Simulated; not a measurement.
Values are calculated unless marked as measured or tabulated.
All-electron atom: Mo30+ in [Ne] 3s2 (the NIST ground configuration). Code: a radial shooting solver on a logarithmic mesh with Libxc functionals. Model: Dirac Kohn-Sham, Wu-Cohen GGA, spin-unpolarised, spherical densities, point nucleus.

Normalised radial functions P(r) = r R(r) (large component), r in bohr:

```
   r/bohr * 1s1/2 (the largest magnitude, 4.72, reaches the edge; | marks zero)
 0.003205 |                  *
 0.003585 |                    *
 0.003977 |                      *
 0.004449 |                        *
 0.004976 |                          *
 0.005521 |                            *
 0.006176 |                               *
 0.006908 |                                 *
 0.007665 |                                    *
 0.008573 |                                      *
 0.009589 |                                         *
  0.01064 |                                           *
   0.0119 |                                              *
  0.01331 |                                                *
  0.01477 |                                                  *
  0.01652 |                                                    *
  0.01848 |                                                     *
   0.0205 |                                                      *
  0.02293 |                                                      *
  0.02565 |                                                      *
  0.02846 |                                                     *
  0.03184 |                                                   *
  0.03561 |                                                *
  0.03951 |                                             *
   0.0442 |                                          *
  0.04943 |                                     *
  0.05485 |                                 *
  0.06135 |                            *
  0.06862 |                       *
  0.07614 |                  *
  0.08517 |              *
  0.09526 |          *
   0.1057 |       *
   0.1182 |    *
   0.1322 |  *
   0.1467 | *
   0.1641 |*
   0.1836 |*
   0.2037 *
   0.2278 *
   0.2548 *
   0.2828 *
   0.3163 *
   0.3538 *
   0.3925 *
   0.4391 *
   0.4911 *
   0.5449 *
   0.6095 *
   0.6817 *
   0.7564 *
   0.8461 *
   0.9464 *
     1.05 *
    1.175 *
```

1s1/2: eigenvalue -21418 eV, 0 radial nodes, <r> = 0.0352 bohr, 90 % of the charge inside 0.0630 bohr.

Time and hardware: the run behind this took 0.05 s (wall time) on one thread (processor not recorded).
